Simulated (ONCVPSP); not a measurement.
# einsteinium (Es): one change to an ONCV potential, before and after

| Quantity | Value |
| --- | --- |
| Element | Es (Z = 99) |
| Generator | ONCVPSP 4.0.1 |
| Type | optimised norm-conserving Vanderbilt (ONCV) |
| Functional | revPBE |
| Relativity | scalar-relativistic |
| Frozen core | [Xe] 4f14 5d10 |
| Valence charge | 21 |
| Reference configuration | 5f11 6s2 6p6 7s2 |
| Partial waves | 6s+7s: rc 2.00 bohr, ncon 3, nbas 8, qcut 4.7 1/bohr, 2 projectors; 6p: rc 2.30 bohr, ncon 4, nbas 8, qcut 6.3 1/bohr, 1 projector; d scattering state at 0.3 Ha: rc 1.75 bohr, ncon 3, nbas 7, qcut 5.8 1/bohr, 2 projectors, debl 2.4 Ha; 5f: rc 1.05 bohr, ncon 4, nbas 7, qcut 9.7 1/bohr, 1 projector |
| Local potential | polynomial inside 1.05 bohr (lpopt 5, dvloc0 0 Ha) |
| Core correction | Teter function, fcfact 5, rcfact 1.8 |

In the d channel the program set the typed energies aside and used 0.050, 2.450 Ha.

Change: all radii but the core radius scaled by about 0.90 (s 1.80, p 2.06, d 1.56, f 0.94 bohr); local potential polynomial inside 0.94 bohr (lpopt 5, dvloc0 0 Ha).

Cutoffs: the cutoffs (Ha) at which the residual kinetic energy of the hardest occupied pseudo-wave falls to 1 and 0.1 mHa per electron; they do not see the model core or the augmentation charge, which bear on the density cutoff. Errors are all-electron minus pseudo energies relative to the spin-unpolarised reference configuration.

Question: Predict the effect on cutoff, ghosts and configuration errors.

Answer: The potential gets harder (175 Ha and 200 Ha → 218 Ha and 250 Ha); both files keep a bound ghost (p, s); the lowest positive-energy flag moves from d at 92.0 eV to d at 50.0 eV; the errors of the 3 common tests hardly move. A smaller radius makes the pseudo-wave follow the all-electron one further in, where it bends more sharply, so more plane waves are needed.

| quantity | base | changed |
| --- | --- | --- |
| cutoff, loose | 175 Ha | 218 Ha |
| cutoff, tight | 200 Ha | 250 Ha |
| loose cutoff by channel | s 8.7 Ha, p 11 Ha, f 175 Ha | s 11 Ha, p 14 Ha, f 218 Ha |
| bound ghosts | s, p | s, p |
| GHOST(+) flags under 300 eV | d at 92.0 eV | d at 50.0 eV |
| tests with a reliable result | 3 of 4 | 3 of 4 |
| error for 5f11 6s2 6p6 7s1, meV [ΔE 6.56 eV] | -7.5 | -7.7 |
| error for 5f11 6s2 6p6 7s0, meV [ΔE 18.89 eV] | -37 | -39 |
| error for 5f10 6s2 6p6 7s0, meV [ΔE 45.17 eV] | -65 | -60 |
| rms error of d²Exc/dni dnj with the model core, mHa | 4.22 | 4.13 |

 A true bound ghost makes a file unfit for plane-wave use even where its test errors are small: the radial tests pick states by their node count and pass the ghost by.

Cost: of two timed runs behind this, the shorter took 6.6 s of wall time and the longer 6.7 s, on one thread (processor not recorded).
